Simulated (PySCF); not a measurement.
A GIAO shielding run with PySCF 2.14 (density fitting, non-relativistic, gas phase) on SMILES CS[SiH2]N[SiH2]N(C)C, C3H14N2SSi2:

```
$ OMP_NUM_THREADS=1 python probes_run.py task.json out

{"job": {"kind": "nmr", "xc": "PBE0", "basis": "pcSseg-1"}, "charge": 0, "multiplicity": 1}
C      4.749043    -0.991855    -0.163283
S      3.105223    -1.292139    -0.874371
Si     2.004350     0.162562     0.245268
N      0.393591     0.016262    -0.304475
Si    -0.887415     1.116622     0.076128
N     -2.344524     0.274366    -0.247820
C     -2.539819    -1.100909     0.144579
C     -3.589480     0.988721    -0.358183
H      5.437228    -1.674142    -0.650611
H      5.045035     0.034775    -0.353816
H      4.725642    -1.186098     0.904446
H      2.111178    -0.169587     1.665945
H      2.603845     1.473604    -0.008607
H      0.237822    -0.579578    -1.101566
H     -0.617419     1.513743     1.464496
H     -0.901002     2.292845    -0.796334
H     -3.062623    -1.174616     1.105660
H     -3.140888    -1.617542    -0.609710
H     -1.578228    -1.598001     0.233963
H     -3.401277     2.003911    -0.695218
H     -4.242227     0.490486    -1.080663
H     -4.118467     1.035955     0.601755
```

Hardware: 1 thread of an Intel Xeon, shared host. The job also computes population analyses, field gradients.

**Question.** How large is the calculation?

**Answer.** 90 electrons, 227 basis functions and 1240 auxiliary functions.

**Question.** How long does it take, and how much memory does it need?

**Answer.** 2.6 min of wall time, with 13 SCF cycles and 4 response iterations; peak memory 1 GiB. Times on a shared host scatter by some tens of per cent.
